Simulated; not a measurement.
Reactions of `BB(C)CC`.

Gas-phase electronic energies from the program, PBE0-D4/def2-TZVP geometries. CCSD(T)/CBS adds triple-zeta CCSD(T) − MP2 to the extrapolated MP2 energy (def2 sets, frozen cores). This one scheme is used for every species. Functionals use def2-TZVPP. B3LYP here is the variant with VWN-RPA as its local correlation; programs differ in this. For Ge outer-core shells are correlated without core-valence functions, which leaves a few kJ/mol of doubt a bond. Scalar relativity is left out up to krypton. Each species was taken in one conformer, which may not be the lowest.

```
                                                            reaction  ωB97M-V (kJ/mol)  B3LYP-D4 (kJ/mol)  CCSD(T)/CBS(def2) (kJ/mol)
                     `BB(C)CC` + `CN[SiH3]` → `BN(C)[SiH3]` + `CBCC`              -163               -160                        -162
                         `BB(C)CC` + `O=C(O)O` → `COC(=O)O` + `BBCC`                87                 82                          88
`BB(C)CC` + `[OH][Al]([OH])[SH]` → `BB(C)O` + `C[CH2][Al]([OH])[SH]`                11                 12                          16
                   `BB(C)CC` + `FCC[SiH3]` → `BC(F)C[SiH3]` + `CBCC`               -13                 -7                          -9
                            `BB(C)CC` + `CCN` → diethylamine + `BBC`                60                 58                          61
                       `BB(C)CC` + `C[Si]Cl` → `BB(C)Cl` + `CC[Si]C`                55                 54                          51
                     `BB(C)CC` + `CC(C)(C)C` → `CCCC(C)(C)C` + `BBC`                41                 43                          41
       `BB(C)CC` + `O[SiH2][GeH2][F]` → `BO[SiH2][GeH2][F]` + `CBCC`              -149               -150                        -148
                         `BB(C)CC` + `FC1NCO1` → `CN1COC1F` + `BBCC`                62                 58                          62
                         `BB(C)CC` + `C[Si]S` → `C[Si]SC` + `BB(C)C`                 0                 -3                          -1
```

Largest T1 diagnostic: 0.014, for `O=C(O)O`.

Wall-clock times of runs on species here (6 to 23 atoms): PBE0-D4/def2-TZVPP single point (27 runs), 1.2 to 15 s each on 2 to 4 threads, plus one NVIDIA H100 GPU for 3 of the runs; PBE0-D4/def2-TZVP vibrational analysis (19 runs), 41 s to 5.4 min each on 2 to 4 threads, plus one NVIDIA H100 GPU for one of the runs. They ran on various AMD EPYC, Arm Neoverse and Intel Xeon processors (where recorded). Some hosts and some GPUs were shared with other jobs. The program was a development build.
